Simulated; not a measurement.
Values are calculated unless marked as measured or tabulated.
Rn3+, configuration [Hg] 6p3. Code: a radial shooting solver on a logarithmic mesh with Libxc functionals. Model: Dirac Kohn-Sham, B86b exchange with PBE correlation, spin-unpolarised, spherical densities, point nucleus; open shells fill j = l - 1/2 first.

Normalised radial functions P(r) = r R(r) (large component), r in bohr:

| r | 5d5/2 | 6p3/2 |
|---|---|---|
| 0.003295 | 0.0003 | 0.0072 |
| 0.004538 | 0.0007 | 0.0125 |
| 0.0062 | 0.0017 | 0.0210 |
| 0.00847 | 0.0039 | 0.0343 |
| 0.01166 | 0.0092 | 0.0544 |
| 0.01594 | 0.0204 | 0.0806 |
| 0.02177 | 0.0433 | 0.1098 |
| 0.02998 | 0.0882 | 0.1316 |
| 0.04096 | 0.1625 | 0.1243 |
| 0.05596 | 0.2671 | 0.0649 |
| 0.07706 | 0.3735 | -0.0524 |
| 0.1053 | 0.3919 | -0.1652 |
| 0.1438 | 0.2157 | -0.1619 |
| 0.1981 | -0.1800 | 0.0267 |
| 0.2706 | -0.5384 | 0.2399 |
| 0.3696 | -0.4854 | 0.1932 |
| 0.5091 | 0.1107 | -0.1601 |
| 0.6954 | 0.8152 | -0.4065 |
| 0.9501 | 1.1030 | -0.1839 |
| 1.308 | 0.8554 | 0.3779 |
| 1.787 | 0.4306 | 0.7614 |
| 2.442 | 0.1365 | 0.7096 |
| 3.363 | 0.0229 | 0.3753 |
| 4.594 | 0.0018 | 0.1111 |
| 6.276 | 0.0001 | 0.0155 |
| 8.643 | 0.0000 | 0.0007 |
| 11.81 | 0.0000 | 0.0000 |

5d5/2: eigenvalue -74.517 eV, 2 radial nodes at r = 0.174, 0.486 bohr, <r> = 1.09 bohr, 90 % of the charge inside 1.60 bohr. 6p3/2: eigenvalue -32.855 eV, 4 radial nodes at r = 0.0677, 0.191, 0.448, 1.06 bohr, <r> = 2.23 bohr, 90 % of the charge inside 3.20 bohr.

Time and hardware: the run behind this took 0.22 s of wall time on one thread (processor not recorded).
